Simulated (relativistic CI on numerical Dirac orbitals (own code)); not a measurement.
## One change at a time: No⁹⁴⁺

Base calculation: Dirac-Coulomb-Breit CI, separate exchange-only KLI orbitals for each configuration, a model potential for QED, unscaled Slater integrals.

Configuration list (outside the closed core 1s2): 2s2 2p4, 2s 2p5, 2p6, 2s2 2p3 3s, 2s2 2p3 3p, 2s2 2p3 3d, 2p5 3s, 2p5 3p, 2p5 3d, 2s 2p4 3s, 2s 2p4 3p, 2s2 2p3 4s, 2s 2p4 3d, 2s2 2p3 4p, 2s2 2p3 4d, 2s2 2p3 4f. Levels of other configurations are missing.

Variants: (1) QED terms removed. Shifts of the energy above 2s2 2p4 3P_2, in eV, for the lowest level and the first level of each name with at least 55 % of one term (blank where a level changes its place among those of its configuration and J or its character, or is not in the variant):

```csv
Level,Base,Δ(1)
2s2 2p4 3P_2,0.0,0.0
2s2 2p4 1S_0,101.4,+0.1
2s2 2p4 3P_1,6671.7,+2.8
2s2 2p4 1D_2,6685.7,+2.8
2s 2p5 3P°_2,7364.4,+55.9
2s 2p5 1P°_1,7504.1,+56.0
2s2 2p4 3P_0,13438.6,+6.2
2s 2p5 3P°_0,14070.5,+58.8
2s 2p5 3P°_1,14114.2,+58.9
2p6 1S_0,14930.3,+111.6
2s2 2p3 3p 3P_0,18279.5,+9.7
2s2 2p3 3d 3P°_0,18394.6,+14.0
2s2 2p3 3s 3D°_3,22729.7,-2.6
2s2 2p3 3s 3S°_1,22730.4,-2.5
2s2 2p3 3s 1D°_2,22746.2,-2.5
2s2 2p3 3s 3P°_0,22829.7,-2.5
2s2 2p3 3s 3P°_1,22832.2,-2.5
2s2 2p3 3p 3D_1,23022.4,+12.8
2s 2p4 3s 5P_3,23313.2,+50.8
2s 2p4 3s 3P_2,23366.8,+50.4
2s 2p4 3s 3S_1,23494.3,+50.8
2s 2p4 3s 1S_0,23564.4,+50.1
```

At this charge energies of transitions that change n are usually good to better than 1 %, and those within a shell (Δn = 0) to a few per cent.

Ionisation energy from the two ground configurations alone: base 32695.3 eV; QED terms removed 32710 eV. The NIST ASD value (theoretical) is 32700 eV.

LS names give the leading component of a level, which can be under half, so a name can repeat, a term be missing and a line seem to break the LS rules.

Of two timed runs behind this, the shorter needed 0.21 s of wall time and the longer 0.59 s, on one thread (processor not recorded).
